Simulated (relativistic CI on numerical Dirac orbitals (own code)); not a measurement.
Sensitivity of the levels of Pu²⁺ to α

These numbers are calculated, not measured: Dirac-Coulomb-Breit CI, orbitals from a KLI potential per configuration, valence Slater integrals scaled by 0.85, P86 correlation energy added to each configuration, derivatives by finite differences, QED left out (own radial code, finite nucleus).

Configurations in the expansion (outside the closed core [Rn]): 5f⁶, 5f⁵7s, 5f⁴7s². The list is cut by size and lacks configurations that can hold low levels.

With x = (α/α₀)² − 1 an excitation energy changes as ω = ω₀ + qx; K = 2q/ω₀ is the relative enhancement. Terms are leading LS components, so labels can repeat.

Lowest level 5f⁶ ⁷F0.

| Level | ω₀ (cm⁻¹) | q (cm⁻¹) | K |
| --- | --- | --- | --- |
| 5f⁶ ⁷F1 | 1586.3 | 2796 | 3.53 |
| 5f⁶ ⁷F2 | 3380.4 | 4958 | 2.93 |
| 5f⁶ ⁷F3 | 5104.5 | 6432 | 2.52 |
| 5f⁶ ⁷F4 | 6697.5 | 7394 | 2.21 |
| 5f⁶ ⁷F5 | 8119.8 | 7880 | 1.94 |
| 5f⁶ ⁷F6 | 9262.0 | 7566 | 1.63 |
| 5f⁶ ⁷F0 | 10416.4 | 1167 | 0.224 |
| 5f⁵7s ⁷H°2 | 10862.6 | -78960 | -14.5 |
| 5f⁵7s ⁷H°3 | 12202.6 | -77960 | -12.8 |
| 5f⁶ ⁵D1 | 14018.9 | 3706 | 0.529 |
| 5f⁵7s ⁷H°4 | 14614.4 | -75270 | -10.3 |
| 5f⁵7s ⁵H°3 | 15631.5 | -75090 | -9.61 |
| 5f⁶ ⁵L6 | 16567.8 | 36.51 | 0.00441 |
| 5f⁵7s ⁷H°5 | 17065.5 | -73290 | -8.59 |
| 5f⁶ ⁵D2 | 17660.7 | 5289 | 0.599 |
| 5f⁵7s ⁷F°1 | 18117.5 | -76420 | -8.44 |
| 5f⁵7s ⁷F°2 | 18146.5 | -77110 | -8.5 |
| 5f⁵7s ⁷F°0 | 18206.6 | -75910 | -8.34 |
| 5f⁵7s ⁷F°3 | 18772.4 | -76930 | -8.2 |
| 5f⁵7s ⁵H°4 | 18970.1 | -72120 | -7.6 |
| 5f⁵7s ⁷H°6 | 19344.3 | -72090 | -7.45 |
| 5f⁶ ⁵G2 | 19373.0 | 1109 | 0.115 |
| 5f⁶ ⁵L7 | 19524.9 | 3220 | 0.33 |

Correlation outside the listed configurations is missing or only estimated: errors of thousands of cm⁻¹ between configurations and terms are usual at this charge. Rates and lifetimes follow the computed energies and can be off by large factors. The fine structure of a lone outer electron comes out too small, for d and f at times inverted, and misplaced configurations move strength between like terms.
